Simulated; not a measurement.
The numbers below are computed, except where a source is named.
No XII, 91 electrons, occupied as [Rn] 5f5. Code: a radial shooting solver on a logarithmic mesh with Libxc functionals. Model: non-relativistic Kohn-Sham, LB94 model potential, spin-polarised, spherical densities, point nucleus; open shells are filled with parallel spins first (spin-orbit coupling, left out, can overturn this in heavy ions); relativity is left out, which matters for an element this heavy.

Normalised radial functions P(r) = r R(r), r in bohr:

```
   r/bohr * 6s up, o 6s down (the largest magnitude, 1.1, reaches the edge; | marks zero, & curves that meet)
 0.001787                             | &
 0.002384                             | &
 0.003154                             |  &
 0.004207                             |  &
  0.00561                             |   &
 0.007483                             |   &
 0.009901                             |  &
  0.01321                             | &
  0.01761                             |&
  0.02349                           & |
  0.03108                        &    |
  0.04146                       &     |
  0.05529                         &   |
  0.07375                             | &
  0.09758                             |      &
   0.1301                             |      &
   0.1736                           & |
   0.2315                  &          |
   0.3063                      &      |
   0.4086                             |        &
   0.5449                             |               &
   0.7268                             &
   0.9616       *o                    |
    1.283  &                          |
    1.711             &               |
    2.282                        o*   |
    3.019                            &|
    4.026                             &
```

6s up: eigenvalue -222.32 eV, 5 radial nodes at r = 0.0187, 0.0688, 0.167, 0.353, 0.730 bohr, <r> = 1.23 bohr, 90 % of the charge inside 1.70 bohr. 6s down: eigenvalue -219.37 eV, 5 radial nodes at r = 0.0187, 0.0688, 0.167, 0.353, 0.729 bohr, <r> = 1.23 bohr, 90 % of the charge inside 1.72 bohr.

The run behind this took 0.24 s of wall time on one thread (processor not recorded).
